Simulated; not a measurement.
The numbers below are computed, except where a source is named.
Ra37+, configuration [Kr] 4d10 4f5 (the NIST ground configuration). Code: a radial shooting solver on a logarithmic mesh with Libxc functionals. Model: scalar-relativistic Kohn-Sham, LB94 model potential, spin-polarised, spherical densities, finite nucleus; open shells are filled with parallel spins first (spin-orbit coupling, left out, can overturn this in heavy ions); Fermi nuclear charge, rms radius 5.7211 fm.

Normalised radial functions P(r) = r R(r), r in bohr:

r,4s down,4d up
0.00169,0.3708,0.0002
0.002148,0.4232,0.0004
0.002731,0.4756,0.0007
0.003472,0.5232,0.0014
0.004449,0.5601,0.0027
0.005656,0.5737,0.0050
0.00719,0.5525,0.0094
0.00914,0.4812,0.0174
0.01162,0.3448,0.0319
0.01489,0.1258,0.0589
0.01893,-0.1556,0.1042
0.02406,-0.4711,0.1792
0.03059,-0.7478,0.2969
0.03889,-0.8743,0.4689
0.04983,-0.7182,0.7030
0.06335,-0.2279,0.9535
0.08053,0.4931,1.1483
0.1024,1.1214,1.1566
0.1301,1.2126,0.8352
0.1654,0.5025,0.1268
0.212,-0.8002,-0.8501
0.2695,-1.8474,-1.6470
0.3426,-2.0459,-1.9113
0.4356,-1.4543,-1.5608
0.5537,-0.6763,-0.8992
0.7096,-0.1851,-0.3324
0.902,-0.0292,-0.0764
1.147,-0.0022,-0.0094

4s down: eigenvalue -2480.2 eV, 3 radial nodes at r = 0.0167, 0.0687, 0.183 bohr, <r> = 0.331 bohr, 90 % of the charge inside 0.471 bohr. 4d up: eigenvalue -1894.2 eV, 1 radial node at r = 0.171 bohr, <r> = 0.354 bohr, 90 % of the charge inside 0.517 bohr.

Time and hardware: the run behind this took 0.34 s on one thread (processor not recorded).
